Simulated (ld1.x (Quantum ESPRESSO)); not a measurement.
Scattering properties, TM semilocal potential for Po

ld1.x (Quantum ESPRESSO) 7.5 input, shortened:

```
&input
   title='Po', zed=84., rel=1, dft='PZ', iswitch=3,
   config='[Xe] 4f14 5d10 6s2 6p4'
 /
 &inputp
   pseudotype=1, tm=.true., lloc=0,
   nlcc=.false.
 /
3
6P  2  1   4.00   0.00  2.45  2.45  0.0
5D  3  2  10.00   0.00  1.95  1.95  0.0
6S  1  0   2.00   0.00  1.45  1.45  0.0
 &test
   configts(1)='5d10 6s2 6p4'
 /
```

The phase is arctan(r·u′/u) with u = r·R(r), unwrapped; energies in Ry, scanned from -4 to 5 Ry. A pole is an energy at which the radial function vanishes at the test radius. The pseudo phase is shifted by a multiple of π to meet the all-electron one at the reference energy, and phase errors are pseudo minus all-electron; the curves can meet again beyond the range given. Levels narrower than the energy grid can be missing from the lists of poles.

```json
{"channel": "s", "radius (bohr)": "2.65", "reference energy (Ry)": "-1.26", "poles, all-electron": "-0.36", "poles, pseudo": "-0.40, 2.22", "unbroken range about the reference energy with phases within 0.05 rad": "below 0.7", "phase error 1 Ry above the reference energy (rad)": "-0.009"}
{"channel": "p", "radius (bohr)": "2.65", "reference energy (Ry)": "-0.43", "poles, all-electron": "1.38", "poles, pseudo": "1.31", "unbroken range about the reference energy with phases within 0.05 rad": "below 3.0", "phase error 1 Ry above the reference energy (rad)": "-0.004"}
{"channel": "d", "radius (bohr)": "2.65", "reference energy (Ry)": "-2.45", "poles, all-electron": "-2.38, 4.11", "poles, pseudo": "-2.38, 4.14", "unbroken range about the reference energy with phases within 0.05 rad": "the whole range", "phase error 1 Ry above the reference energy (rad)": "+0.001"}
```

Phases in the p channel:

| E (Ry) | all-electron | pseudo |
| --- | --- | --- |
| -4.00 | 1.354 | 1.353 |
| -3.52 | 1.334 | 1.332 |
| -3.04 | 1.307 | 1.305 |
| -2.56 | 1.268 | 1.267 |
| -2.08 | 1.209 | 1.207 |
| -1.60 | 1.102 | 1.100 |
| -1.12 | 0.857 | 0.854 |
| -0.64 | 0.073 | 0.072 |
| -0.16 | -0.983 | -0.984 |
| 0.32 | -1.338 | -1.342 |
| 0.80 | -1.479 | -1.485 |
| 1.28 | -1.558 | -1.566 |
| 1.76 | -1.613 | -1.626 |
| 2.24 | -1.660 | -1.680 |
| 2.72 | -1.706 | -1.740 |
| 3.20 | -1.759 | -1.821 |
| 3.68 | -1.831 | -1.966 |
| 4.16 | -1.945 | -2.347 |
| 4.64 | -2.180 | -3.509 |

The run behind this needed 2.2 s of wall time on one thread (processor not recorded).
